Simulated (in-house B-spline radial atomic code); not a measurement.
Ionisation energies along the 83-electron series, configuration [Xe] 4f14 5d10 6s2 6p3, as differences of self-consistent energies. NIST's values go from ground level to ground level; the uncertainty of those that are theory runs from under 0.1 % in few-electron ions to several per cent in heavy many-electron ones. Computed with a radial B-spline atomic code at the basis-set limit: non-relativistic Hartree-Fock, average of the configuration, point nuclei.

This level leaves out relativity, spin-orbit splitting included, which matters for heavy ions.

| ion | configuration after | ionisation energy (eV) | IE/(q+1)² (eV) | -ε less Coulomb ΔSCF (eV) | tabulated value (eV) | tabulated kind | computed minus tabulated (eV) |
| --- | --- | --- | --- | --- | --- | --- | --- |
| Bi | [Xe] 4f14 5d10 6s2 6p2 | 7.36 | 7.3575 | 0.43011 | 7.285516 | measured | 0.07 |
| Po+ | [Xe] 4f14 5d10 6s2 6p2 | ? | ? | ? | ? | semi-empirical | ? |
| At2+ | [Xe] 4f14 5d10 6s2 6p2 | 26.46 | 2.9405 | 0.33778 | 26.58 | semi-empirical | -0.12 |
| Rn3+ | [Xe] 4f14 5d10 6s2 6p2 | ? | ? | ? | ? | tabulated theory | ? |
| Fr4+ | [Xe] 4f14 5d10 6s2 6p2 | 50.77 | 2.0308 | 0.30373 | 50 | tabulated theory | 0.77 |
| Ra5+ | [Xe] 4f14 5d10 6s2 6p2 | ? | ? | ? | ? | tabulated theory | ? |
| Ac6+ | [Xe] 4f14 5d10 6s2 6p2 | 79.45 | 1.6215 | 0.28714 | 79 | tabulated theory | 0.45 |
| Th7+ | [Xe] 4f14 5d10 6s2 6p2 | 95.31 | 1.4892 | 0.28196 | 95 | tabulated theory | 0.31 |
| Pa8+ | [Xe] 4f14 5d10 6s2 6p2 | 112.13 | 1.3843 | 0.27805 | 111 | tabulated theory | 1.13 |
| U9+ | [Xe] 4f14 5d10 6s2 6p2 | 129.89 | 1.2989 | 0.27507 | 128.9 | tabulated theory | 0.99 |

(1) Fill in the row of Po+.

(2) Fill in the row of Rn3+.

(3) Fill in the row of Ra5+.

(4) How far is this level of theory from the measured and semi-empirical values?

Answers

(1) ionisation energy (eV): 16.17; IE/(q+1)² (eV): 4.0433; -ε less Coulomb ΔSCF (eV): 0.37043; tabulated value (eV): 19.3; computed minus tabulated (eV): -3.13.

(2) ionisation energy (eV): 38.03; IE/(q+1)² (eV): 2.3772; -ε less Coulomb ΔSCF (eV): 0.3174; tabulated value (eV): 36.9; computed minus tabulated (eV): 1.13.

(3) ionisation energy (eV): 64.59; IE/(q+1)² (eV): 1.7943; -ε less Coulomb ΔSCF (eV): 0.29412; tabulated value (eV): 64; computed minus tabulated (eV): 0.59.

(4) Over those 3 rows the differences run from -3.13 to +0.072 eV (mean absolute value 1.1 eV). The calculation leaves out relativity, correlation and, in open shells, the multiplet splittings that an average leaves out.

Timing: 20 timed runs behind this took 0.09 to 0.19 s of wall time each (median 0.12 s), on one thread (processor not recorded).
